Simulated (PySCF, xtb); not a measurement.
C₂H₃ClF₂Si, SMILES F[SiH](F)/C=C\Cl. One conformer was computed; it need not be the lowest.

Harmonic wavenumbers (cm⁻¹) from GFN2-xTB run with xtb at its own minimum, in rising order: 26, 93, 157, 197, 247, 367, 497, 628, 651, 681, 729, 789, 851, 878, 887, 1154, 1265, 1633, 2452, 3050, 3063.

Question: What does PBE0-D3(BJ)/def2-SVP (PySCF) give at its own minimum? (Estimate from the structure and the level; the computed values follow.)

Answer: 36, 103, 183, 247, 312, 432, 523, 693, 717, 815, 827, 843, 895, 974, 974, 1149, 1319, 1673, 2328, 3189, 3223. Paired by order, the mean absolute difference is 68 cm⁻¹ and the zero-point energies are 29.0 and 30.7 kcal/mol.
